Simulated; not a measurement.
Basis sets compared for Cu(CO)(CN) (CuC2NO). Charge 0, multiplicity 1. Geometry PBE0-D4/def2-SVP. The program on 4 threads of AMD EPYC 7B13 on a shared host; times are rough, and most runs start from earlier orbitals.

```xyz
5

Cu    0.0198    0.0111    0.0093
C     0.6952    1.6006    0.6464
O     1.0960    2.5797    1.0342
C    -0.6859   -1.5959   -0.6429
N    -1.1252   -2.5954   -1.0471
```

Binding counts from free atoms (Cu doublet, C triplet, O triplet, N quartet) in the same basis, without a counterpoise term.

```json
{"level": "PBE-D4/def2-SVP", "functions": "87", "energy (Eh)": "-1845.8544", "HOMO (eV)": "-6.83", "LUMO (eV)": "-3.82", "binding per atom (eV)": "5.42", "wall time": "0.6 s"}
{"level": "PBE-D4/def2-TZVP", "functions": "169", "energy (Eh)": "-1846.3478", "HOMO (eV)": "-7.17", "LUMO (eV)": "-4.00", "binding per atom (eV)": "5.28", "wall time": "1.1 s"}
{"level": "r2SCAN-D4/def2-TZVP", "functions": "169", "energy (Eh)": "-1846.6931", "HOMO (eV)": "-7.38", "LUMO (eV)": "-3.86", "binding per atom (eV)": "5.00", "wall time": "1.9 s"}
{"level": "PBE0-D4/def2-SVP", "functions": "87", "energy (Eh)": "-1845.8409", "HOMO (eV)": "-8.31", "LUMO (eV)": "-2.93", "binding per atom (eV)": "5.04", "wall time": "0.85 s"}
{"level": "PBE0-D4/def2-TZVP (with forces)", "functions": "169", "energy (Eh)": "-1846.3249", "HOMO (eV)": "-8.55", "LUMO (eV)": "-3.06", "binding per atom (eV)": "4.94", "wall time": "2.2 s"}
```

(1) Estimate the rows for PBE-D4/def2-TZVPD, r2SCAN-D4/def2-TZVPD, PBE0-D4/def2-TZVPD.

Results:

(1) 
```csv
level,functions,energy (Eh),HOMO (eV),LUMO (eV),binding per atom (eV),wall time
PBE-D4/def2-TZVPD,199,-1846.3491,-7.20,-4.06,5.28,1.4 s
r2SCAN-D4/def2-TZVPD,199,-1846.6940,-7.40,-3.90,5.00,2.4 s
PBE0-D4/def2-TZVPD,199,-1846.3259,-8.59,-3.13,4.94,2.4 s
```
